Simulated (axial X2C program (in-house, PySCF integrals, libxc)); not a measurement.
## LvCl⁺ with a deliberately poor setting

Computed with an in-house all-electron X2C program for linear molecules (integrals from PySCF).

The run was started with this input:
```json
{"zs": [116, 17], "q": 1, "bas": ["dyall-v2z", "dyall-v2z"], "levels": ["PBE0", "HF", "M06", "PBE"], "cc": false, "r0": 2.74, "npts": 10, "nst": 2, "ntry": 6, "opt": {"auxb": 4.0}}
```
```bash
python so2c_b.py task.json out
```

Keys: zs atomic numbers; q charge; bas basis sets; levels methods; cc coupled cluster on or off; r0 starting distance in Å; npts points on the curve; nst determinants followed; ntry starts of the search; auxb ratio of fitting exponents. HF also brings MP2.

Task: One numerical setting was spoiled on purpose. Which, and what came out?

Result: Density fitting set too sparse. States: spin-free M_S = 1, Λ = 0; 2c Ω = 0. The apparent results, which are not to be taken for properties of LvCl⁺:

```
Hamiltonian  level  points converged  Re (Å)  ωe (cm⁻¹)  De (eV)  curve-fit residual (μEh)
  spin-free   PBE0          10 of 10   2.471        370     2.06                       0.7
  spin-free     HF          10 of 10   2.460        364     0.76                        13
  spin-free    MP2          10 of 10   2.430        401     2.10                        18
  spin-free    M06          10 of 10   2.476        373     2.57                       1.2
  spin-free    PBE          10 of 10   2.510        343     2.33                       1.3
         2c   PBE0          10 of 10   2.601        322     2.39                         1
         2c     HF          10 of 10   2.585        345     1.34                     0.038
         2c    MP2          10 of 10   2.543        357     2.46                     0.061
         2c    M06          10 of 10   2.615        318     2.65                       1.9
         2c    PBE          10 of 10   2.644        295     2.61                       1.2
```

Timing: 11 timed runs behind this (inputs of 2 atoms) needed 2.2 to 32 s of wall time each (median 3.7 s), on one thread of Arm Neoverse V1. The hosts were shared with other jobs.
